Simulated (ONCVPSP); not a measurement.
# Transferability test, ONCV potential for osmium

| Quantity | Value |
| --- | --- |
| Element | osmium (Os) |
| Generator | ONCVPSP 4.0.1 |
| Type | optimised norm-conserving Vanderbilt (ONCV) |
| Functional | PBEsol |
| Relativity | scalar-relativistic |
| Frozen core | [Kr] 4d10 4f14 |
| Valence charge | 16 |
| Reference configuration | 5s2 5p6 5d7 6s1 |
| Partial waves | 5s+6s: rc 1.65 bohr, ncon 3, nbas 6, qcut 5.9 1/bohr, 3 projectors, debl 0.9 Ha; 5p: rc 1.65 bohr, ncon 4, nbas 7, qcut 10.6 1/bohr, 2 projectors, debl 3.8 Ha; 5d: rc 1.55 bohr, ncon 4, nbas 7, qcut 5.8 1/bohr, 3 projectors, debl 1.1 Ha |
| Local potential | polynomial inside 1.25 bohr (lpopt 1, dvloc0 -1 Ha) |
| Core correction | Teter function, fcfact 4.75, rcfact 1.7 |

Energies are relative to the spin-unpolarised reference configuration 5s2 5p6 5d7 6s1; without spin polarisation the order of configurations can differ from experiment.

```csv
valence configuration,charge,ΔE all-electron (eV),error AE − PS (meV)
5s2 5p6 5d6 6s2,0,-0.327,-9.6
5s2 5p6 5d6 6s1,+1,9.297,-3.2
5s2 5p6 5d6 6s0,+2,26.237,-8.7
5s2 5p6 5d6 6s1.5,+0.5,3.609,-5.5
```

Levels in the configuration 5s2 5p6 5d6 6s0:

```csv
level,all-electron (eV),pseudo (eV)
5s,-108.758,-108.830
5p,-68.056,-68.076
5d,-22.956,-22.962
```

Run time: the ONCVPSP run behind this took 4 s (wall time) on one thread (processor not recorded).
